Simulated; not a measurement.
All-electron atom: U4+ in [Rn] 5f2. Method: scalar-relativistic Kohn-Sham, PBE, spin-polarised, spherical densities, point nucleus; open shells are filled with parallel spins first (spin-orbit coupling, left out, can overturn this in heavy ions); computed with a radial shooting solver on a logarithmic mesh with Libxc functionals.

Normalised radial functions P(r) = r R(r), r in bohr:

r	6s up	6s down
0.0007313	0.0560	0.0558
0.0009754	0.0674	0.0671
0.001311	0.0806	0.0802
0.001749	0.0947	0.0942
0.002352	0.1094	0.1088
0.003137	0.1224	0.1218
0.004217	0.1318	0.1311
0.005624	0.1330	0.1323
0.007562	0.1205	0.1198
0.01009	0.0888	0.0884
0.01356	0.0316	0.0314
0.01809	-0.0465	-0.0463
0.02432	-0.1347	-0.1341
0.03269	-0.1954	-0.1944
0.0436	-0.1789	-0.1780
0.05862	-0.0492	-0.0489
0.07819	0.1505	0.1498
0.1051	0.2812	0.2798
0.1402	0.1619	0.1610
0.1885	-0.1877	-0.1868
0.2514	-0.3930	-0.3910
0.338	-0.1059	-0.1051
0.4508	0.4266	0.4246
0.6061	0.5125	0.5091
0.8085	-0.1079	-0.1094
1.087	-0.8428	-0.8400
1.461	-0.9892	-0.9875
1.949	-0.6247	-0.6280
2.621	-0.2208	-0.2248
3.495	-0.0434	-0.0450
4.699	-0.0036	-0.0039

6s up: eigenvalue -84.787 eV, 5 radial nodes at r = 0.0154, 0.0632, 0.163, 0.358, 0.778 bohr, <r> = 1.44 bohr, 90 % of the charge inside 2.03 bohr. 6s down: eigenvalue -83.560 eV, 5 radial nodes at r = 0.0154, 0.0632, 0.163, 0.358, 0.777 bohr, <r> = 1.44 bohr, 90 % of the charge inside 2.04 bohr.

Timing: the run behind this needed 0.41 s of wall time on one thread (processor not recorded).
